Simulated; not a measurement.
Results of a calculation; reference values are marked as such.
Bk47+, 50 electrons, occupied as [Kr] 4d10 4f4.

Level of theory: scalar-relativistic Kohn-Sham, SCAN, spin-polarised, spherical densities, finite nucleus; open shells are filled with parallel spins first (spin-orbit coupling, left out, can overturn this in heavy ions); meta-GGA in the generalised Kohn-Sham scheme; Fermi nuclear charge, rms radius 5.82 fm (estimated from 0.836 A^(1/3) + 0.57 fm) (a radial shooting solver on a logarithmic mesh with Libxc functionals).

Energy parts (Ry):
total: -61261.5813
kinetic: 74222.2951
electron-nucleus: -148678.2071
Hartree: 14061.3148
exchange-correlation: -866.9842

Orbitals (lengths in bohr, moments of r in powers of bohr; <r^-3> diverges for s and p1/2; r(max) is where P^2 peaks; r(90%) holds 90 % of the orbital's charge):
| orbital | occ. | eigenvalue (Ry) | <1/r> | r(90%) | r(max) | <r^-3> |
|---|---|---|---|---|---|---|
| 1s down | 1 | -9872.275 | 135.3 | 0.0235 | 0.007358 | - |
| 1s up | 1 | -9872.274 | 135.3 | 0.0235 | 0.007358 | - |
| 2s up | 1 | -2012.964 | 31.96 | 0.0827 | 0.04440 | - |
| 2s down | 1 | -2012.925 | 31.96 | 0.0827 | 0.04440 | - |
| 2p up | 3 | -1668.620 | 25.87 | 0.0819 | 0.03856 | 59750 |
| 2p down | 3 | -1668.584 | 25.87 | 0.0819 | 0.03856 | 59760 |
| 3s up | 1 | -631.6869 | 11.78 | 0.199 | 0.1259 | - |
| 3s down | 1 | -631.0781 | 11.80 | 0.199 | 0.1258 | - |
| 3p up | 3 | -536.5580 | 10.09 | 0.211 | 0.1298 | 15000 |
| 3p down | 3 | -535.8570 | 10.11 | 0.210 | 0.1297 | 15050 |
| 3d up | 5 | -461.1401 | 9.287 | 0.198 | 0.1065 | 1580 |
| 3d down | 5 | -460.5622 | 9.297 | 0.198 | 0.1064 | 1584 |
| 4s up | 1 | -266.8531 | 5.415 | 0.399 | 0.2734 | - |
| 4s down | 1 | -265.9093 | 5.401 | 0.400 | 0.2735 | - |
| 4p up | 3 | -233.6230 | 4.779 | 0.429 | 0.2914 | 4648 |
| 4p down | 3 | -232.7647 | 4.766 | 0.429 | 0.2916 | 4618 |
| 4d up | 5 | -203.8750 | 4.399 | 0.440 | 0.2893 | 476.0 |
| 4d down | 5 | -202.9773 | 4.386 | 0.441 | 0.2896 | 472.5 |
| 4f up | 4 | -176.2156 | 4.121 | 0.417 | 0.2399 | 117.0 |

The highest occupied level is 4f up at -2397.5 eV. The electron density at the nucleus is 1.053e+07 e/bohr^3 (large components only). For comparison, the ionisation energy in NIST's Atomic Spectra Database is 2410 eV (theoretical). In exact Kohn-Sham theory the highest level is minus the ionisation energy, but local and semilocal functionals leave it too shallow, through self-interaction and a potential that decays too fast; potentials with the right tail come closer. The density falls to 0.001 e/bohr^3 at r = 0.89 bohr. Summed over all electrons, <r^2> = 2.585 bohr^2, which gives a Langevin (diamagnetic) susceptibility term of -2.05 x 10^-6 cm^3/mol. Spin moment in Bohr magnetons: 4.

Empty levels of this run are not shown, since the potential may be unsettled where no density lies.

Run time: the calculation behind this took 0.21 s on one thread (processor not recorded).
